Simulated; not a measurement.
The gradient vanishes at this geometry of SbF3.

```xyz
4

Sb     0.0010     0.0029     0.7460
F     -1.2915    -0.9508    -0.2431
F     -0.1773     1.5921    -0.2547
F      1.4678    -0.6443    -0.2482
```
Charge 0, spin multiplicity 1.

Problem. Is this stationary point a minimum or a saddle point for PBE0/def2-TZVP with def2 ECPs, unrestricted? Give the evidence from the Hessian.

Solution. Minimum. Harmonic wavenumbers (cm⁻¹): 198, 199, 246, 642, 643, 668. No other multiplicity that converged ends lower. At this point <S²> = 0.00. Spin–orbit coupling is left out, which matters for heavy atoms.
